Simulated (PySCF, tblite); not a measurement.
Isomers of [C8H14OP]+ (charge +1). All values are computed: GFN2-xTB (tblite) harmonic vibrations without scaling, gas phase. Against measured fundamentals such values can be off by several per cent, at times by over 20. Modes of hydrogen on phosphorus can be 10 to 20 % off. One conformer each.

Electronic energies: PBE0/pcSseg-1 single points on the GFN2-xTB geometries (PySCF, gas phase).

```
                  SMILES  electronic energy, lowest = 0 (kcal/mol)
  C/C=C\[PH+]1CCC(=O)CC1                                       0.5
     C#CC[P@H+](C=C)CCCO                                      53.1
    C=CC[PH+]1CCC(=O)CC1                                       3.2
  CC[P@+]1(C)C=CC(OC)=C1                                       0.0
   O=C1CC[PH+](C2CC2)CC1                                       3.5
C/C=C\[P@@H+]1CC=C(OC)C1                                      16.6
       CCCC[PH2+]c1ccco1                                      12.4
      C#CC[P+]1(C)CCOCC1                                      30.7
```

**Question.** How do GFN2-xTB zero-point energies change the relative energies?

**Answer.** 
| SMILES | ZPE (kcal/mol) | of it from modes above 1550 cm⁻¹ | electronic (kcal/mol) | with ZPE, lowest = 0 (kcal/mol) | lowest mode (cm⁻¹) | rings |
| --- | --- | --- | --- | --- | --- | --- |
| CC[P@+]1(C)C=CC(OC)=C1 | 123.9 | 65.1 | 0.0 | 0.0 | 48 | 1 |
| C/C=C\[PH+]1CCC(=O)CC1 | 124.1 | 63.8 | 0.5 | 0.8 | 45 | 1 |
| C=CC[PH+]1CCC(=O)CC1 | 123.8 | 64.0 | 3.2 | 3.1 | 37 | 1 |
| O=C1CC[PH+](C2CC2)CC1 | 125.1 | 61.9 | 3.5 | 4.8 | 40 | 2 |
| CCCC[PH2+]c1ccco1 | 124.2 | 59.0 | 12.4 | 12.7 | 32 | 1 |
| C/C=C\[P@@H+]1CC=C(OC)C1 | 123.1 | 64.0 | 16.6 | 15.8 | 27 | 1 |
| C#CC[P+]1(C)CCOCC1 | 123.5 | 63.2 | 30.7 | 30.3 | 7 | 1 |
| C#CC[P@H+](C=C)CCCO | 121.8 | 66.1 | 53.1 | 51.1 | 36 | 0 |

The zero-point energies span 3.3 kcal/mol, from `C#CC[P@H+](C=C)CCCO` to `O=C1CC[PH+](C2CC2)CC1`. The order is unchanged.

**Question.** And how do the electronic energies of GFN2-xTB itself compare?

**Answer.** `CC[P@+]1(C)C=CC(OC)=C1` 4.6; `C/C=C\[PH+]1CCC(=O)CC1` 7.8; `C=CC[PH+]1CCC(=O)CC1` 13.8; `O=C1CC[PH+](C2CC2)CC1` 7.5; `CCCC[PH2+]c1ccco1` 0.0; `C/C=C\[P@@H+]1CC=C(OC)C1` 13.4; `C#CC[P+]1(C)CCOCC1` 23.6; `C#CC[P@H+](C=C)CCCO` 48.3 kcal/mol, lowest = 0. Against the energies above, taken from the same isomer `CC[P@+]1(C)C=CC(OC)=C1`, the largest difference is 17.0 kcal/mol.

**Question.** What do entropy and thermal enthalpy add at 298.15 K and 1 bar (rigid rotor, harmonic oscillator, one conformer each)?

**Answer.** 
```tsv
SMILES	point group	symmetry number	S (cal/(mol K))	H − H(0) (kcal/mol)	ZPE + H − H(0) − TS (kcal/mol)
CC[P@+]1(C)C=CC(OC)=C1	C1	1	109.4	8.47	99.7
C/C=C\[PH+]1CCC(=O)CC1	C1	1	106.1	7.84	100.3
C=CC[PH+]1CCC(=O)CC1	C1	1	108.0	7.89	99.5
O=C1CC[PH+](C2CC2)CC1	Cs	1	104.2	7.47	101.5
CCCC[PH2+]c1ccco1	C1	1	109.2	7.92	99.6
C/C=C\[P@@H+]1CC=C(OC)C1	C1	1	108.8	8.16	98.8
C#CC[P@H+](C=C)CCCO	C1	1	114.2	8.91	96.7
```

Not tabulated: `C#CC[P+]1(C)CCOCC1` (lowest mode only 7 cm⁻¹).

Wall times with 24 atoms in the input, where recorded: PBE0/pcSseg-1 NMR shielding in PySCF (8 runs), 50 s to 4.2 min each. They ran on one thread of Arm Neoverse V1 (where recorded). The times give a sense of scale. Some hosts were shared, so the times are rough.
